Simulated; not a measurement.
S IV, configuration [Ne] 3s1.5 3p1 4f0.5 (fractional occupations, a model configuration). Method: Dirac Kohn-Sham, XLYP, spin-unpolarised, spherical densities, finite nucleus; open shells fill j = l - 1/2 first; Fermi nuclear charge, rms radius 3.2611 fm; computed with a radial shooting solver on a logarithmic mesh with Libxc functionals.

X-ray form factor f0, the Fourier transform of the density (f0(0) = 13):

sin(theta)/lambda (1/angstrom)  f0 (electrons)
0.05                                    12.666
0.1                                     11.966
0.15                                    11.230
0.2                                     10.497
0.25                                     9.778
0.3                                      9.107
0.4                                      7.973
0.5                                      7.051
0.6                                      6.230
0.8                                      4.746
1                                        3.545
1.25                                     2.528
1.5                                      1.938
2                                        1.414

Run time: the run behind this took 0.12 s on one thread (processor not recorded).
